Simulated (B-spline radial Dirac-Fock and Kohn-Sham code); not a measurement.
Photoemission from Th at 8630 eV, detector at θ = 90°, φ = 0°

System: the Th atom, configuration [Rn] 6d2 7s2. These are calculated numbers from a radial finite-basis atomic code; the model is Dirac-Hartree-Slater photoionisation with a Latter tail; cross sections with all multipoles, angular parameters from the dipole term and its interference with E2. Thresholds are tabulated edges, those marked * orbital energies of the model. For linearly polarised light dσ/dΩ = σ/(4π) [1 + β P₂(cos θ) + (δ + γ cos²θ) sin θ cos φ], with θ from the polarisation vector and φ the angle between the beam and the projection of the electron momentum on the plane normal to the polarisation. The dipole factor is 1 + βP₂ and the non-dipole term is the rest of the bracket. Open shells are filled statistically over j.

| subshell | threshold (eV) | σ (kb) | β | γ | δ | dipole factor | non-dipole term | dσ/dΩ (kb/sr) |
| --- | --- | --- | --- | --- | --- | --- | --- | --- |
| 3s | 5182.0 | 6.48 | 1.83 | 0.48 | -0.005 | 0.085 | -0.005 | 0.0415 |
| 3p1/2 | 4830.0 | 9.53 | 1.56 | 0.02 | -0.002 | 0.220 | -0.002 | 0.166 |
| 3p3/2 | 4046.0 | 18.6 | 1.65 | -0.04 | 0.023 | 0.176 | +0.023 | 0.294 |
| 3d3/2 | 3491.0 | 15.3 | 1.31 | 0.66 | 0.129 | 0.345 | +0.129 | 0.575 |
| 3d5/2 | 3332.0 | 19.7 | 1.24 | 0.78 | 0.128 | 0.382 | +0.128 | 0.801 |
| 4s | 1330.0 | 2.03 | 1.85 | -0.02 | -0.006 | 0.073 | -0.006 | 0.0109 |
| 4p1/2 | 1168.0 | 2.59 | 1.67 | 0.11 | -0.008 | 0.165 | -0.008 | 0.0323 |
| 4p3/2 | 966.4 | 4.70 | 1.76 | 0.16 | 0.022 | 0.120 | +0.022 | 0.0531 |
| 4d3/2 | 712.1 | 3.18 | 1.39 | 0.97 | 0.106 | 0.306 | +0.106 | 0.104 |
| 4d5/2 | 675.2 | 4.09 | 1.24 | 1.03 | 0.116 | 0.378 | +0.116 | 0.161 |
| 4f5/2 | 342.4 | 0.611 | 0.86 | 1.46 | 0.334 | 0.569 | +0.334 | 0.0439 |
| 4f7/2 | 333.1 | 0.738 | 0.82 | 1.46 | 0.346 | 0.588 | +0.346 | 0.0549 |
| 5s | 290.0 | 0.525 | 1.86 | -0.08 | -0.006 | 0.071 | -0.006 | 0.00272 |
| 5p1/2 | 229.0 | 0.613 | 1.68 | 0.16 | -0.009 | 0.159 | -0.009 | 0.00730 |
| 5p3/2 | 182.0 | 1.08 | 1.78 | 0.22 | 0.021 | 0.112 | +0.021 | 0.0114 |
| 5d3/2 | 92.50 | 0.588 | 1.39 | 1.02 | 0.101 | 0.303 | +0.101 | 0.0189 |
| 5d5/2 | 85.40 | 0.751 | 1.24 | 1.07 | 0.114 | 0.380 | +0.114 | 0.0295 |
| 6s | 50.02* | 0.111 | 1.86 | -0.09 | -0.006 | 0.071 | -0.006 | 0.000572 |
| 6p1/2 | 32.99* | 0.112 | 1.69 | 0.17 | -0.009 | 0.157 | -0.009 | 0.00132 |
| 6p3/2 | 24.46* | 0.186 | 1.78 | 0.23 | 0.021 | 0.110 | +0.021 | 0.00194 |
| 6d3/2 | 5.19* | 0.0105 | 1.40 | 1.03 | 0.101 | 0.302 | +0.101 | 0.000337 |
| 6d5/2 | 4.57* | 0.0126 | 1.24 | 1.07 | 0.113 | 0.381 | +0.113 | 0.000494 |
| 7s | 5.73* | 0.0130 | 1.86 | -0.09 | -0.006 | 0.071 | -0.006 | 6.70e-05 |
